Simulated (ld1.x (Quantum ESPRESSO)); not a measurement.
Plane-wave convergence, PAW potential for Tm (Z = 69)

```json
{
 "Element": "Tm (Z = 69)",
 "Generator": "ld1.x (Quantum ESPRESSO) 7.5",
 "Type": "PAW",
 "Functional": "PBE",
 "Relativity": "scalar-relativistic",
 "Frozen core": "[Kr] 4d10 4f13",
 "Valence charge": "10",
 "Reference configuration": "5s2 5p6 5d0 6s1.5 6p0 (charge +0.5)",
 "Partial waves": "5s (bound): rcut 1.95, rcutus 2.50 bohr; 6s (bound): rcut 1.95, rcutus 2.50 bohr; 5p (bound): rcut 2.25, rcutus 2.60 bohr; 6p (bound, empty): rcut 2.25, rcutus 2.60 bohr; 5d (bound, empty): rcut 2.30, rcutus 2.90 bohr; 5d channel at 1.6 Ry: rcut 2.30, rcutus 2.90 bohr",
 "Local potential": "all-electron potential smoothed inside 2.70 bohr (lloc = -2)",
 "Core correction": "Bessel-smoothed model core inside 2.20 bohr",
 "Augmentation charge": "BESSEL, radius 1.65 bohr"
}
```

The pseudo-atom Hamiltonian at the reference potential is diagonalised in spherical Bessel functions j_l(qr) that vanish at 20 bohr, with q² up to the cutoff. All-electron valence levels (Ry): 5s -4.1583, 6s -0.4725, 5p -2.2123, 6p -0.2360, 5d -0.2581.

Problem. How do the lowest levels (Ry) of each channel move with the cutoff, and are there ghosts?

Solution.

| cutoff (Ry) | s #1 | s #2 | s #3 | p #1 | p #2 | d #1 | f #1 | f #2 | Σ f·Δε (mRy) |
| --- | --- | --- | --- | --- | --- | --- | --- | --- | --- |
| 8 | -4.1562 | -0.4220 | -0.0864 | -2.2009 | -0.2051 | -0.2540 | 0.0183 | 0.1176 | 148.2 |
| 10 | -4.1579 | -0.4428 | -0.0911 | -2.2095 | -0.2098 | -0.2572 | 0.0183 | 0.1176 | 62.2 |
| 12 | -4.1579 | -0.4611 | -0.0951 | -2.2117 | -0.2158 | -0.2580 | 0.0183 | 0.1176 | 21.3 |
| 15 | -4.1581 | -0.4702 | -0.0971 | -2.2120 | -0.2289 | -0.2581 | 0.0183 | 0.1176 | 6.0 |
| 18 | -4.1582 | -0.4723 | -0.0976 | -2.2121 | -0.2346 | -0.2582 | 0.0183 | 0.1176 | 1.6 |
| 21 | -4.1583 | -0.4723 | -0.0976 | -2.2122 | -0.2356 | -0.2582 | 0.0183 | 0.1176 | 0.9 |
| 25 | -4.1583 | -0.4724 | -0.0977 | -2.2123 | -0.2357 | -0.2582 | 0.0183 | 0.1176 | 0.5 |
| 30 | -4.1583 | -0.4726 | -0.0977 | -2.2123 | -0.2360 | -0.2582 | 0.0183 | 0.1176 | 0.1 |
| 400 | -4.1583 | -0.4726 | -0.0977 | -2.2123 | -0.2361 | -0.2582 | 0.0183 | 0.1176 | 0.0 |

Result: no extra level below or beside the all-electron valence levels (s, p, d, f tested); 10 mRy is reached at 15 Ry and 1 mRy at 21 Ry.

Test run stopped at test 4 of 7 (negative rho), 1 before it not solved.

Timing: the run behind this took 6.1 s of wall time on one thread (processor not recorded).
